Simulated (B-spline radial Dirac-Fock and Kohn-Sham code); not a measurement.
Run log: Cm⁶⁺

ΔSCF core binding energies without Breit or QED terms, calculated with an atomic code on a B-spline grid. Keys: rel is the Hamiltonian (dirac, or spin-free x2c and nr, where L3 and M5 stand for the whole 2p and 3d shells), method is hf or an exchange,correlation pair (spin-unpolarised, also for the hole states), nuc the nuclear model, radius_factor scales its radius, rmax is the box in bohr, h the logarithmic mesh step, order the B-spline order, points the quadrature points per cell, c_factor scales the speed of light, and damp, ndamp, maxit and tol steer the iteration. The run stops when the commutator error falls below 10·tol·max(1, Z/10), or the numerical noise floor, and the energy has settled to about 1e-8 Ha; the virial ratio is −V/T.

Input (task.json):

```json
{"items": [{"Z": 96, "q": 6, "cfg": [[1, 0, 2], [2, 0, 2], [2, 1, 6], [3, 0, 2], [3, 1, 6], [3, 2, 10], [4, 0, 2], [4, 1, 6], [4, 2, 10], [4, 3, 14], [5, 0, 2], [5, 1, 6], [5, 2, 10], [5, 3, 4], [6, 0, 2], [6, 1, 6]], "A": 247, "rrms": 5.8153, "do": "settings", "holes": ["K", "L3", "M5"],
  "settings": [{"rel": "dirac", "method": "pw91,pw91", "nuc": "fermi", "radius_factor": 1.0, "rmax": 45.0, "h": 0.12, "order": 8, "points": 10, "c_factor": 1.0, "maxit": 60, "damp": 0.5, "ndamp": 3, "tol": 0.0001}]}]}
```

Command: `python xray2_run.py task.json out`

Ground-state iterations:

```
iter   energy (Ha)        error
   1   -31316.90338713  1.74e+00
   2   -31328.67708379  2.83e-01
   3   -31334.02578854  7.33e-02
   4   -31334.33198156  2.21e-02
   5   -31334.35602379  8.40e-03
   6   -31334.36097246  1.74e-03
   7   -31334.36111533  6.24e-04
   8   -31334.36115310  2.33e-05
   9   -31334.36115314  1.53e-06
```

The ground state converged in 9 iterations, with total energy -31334.36115 Ha, virial ratio 1.79817 and highest orbital energy -79.58 eV. ΔSCF binding energies: K (1s) 129283.2 eV, L3 (2p3/2) 19072.2 eV, M5 (3d5/2) 4083.1 eV.
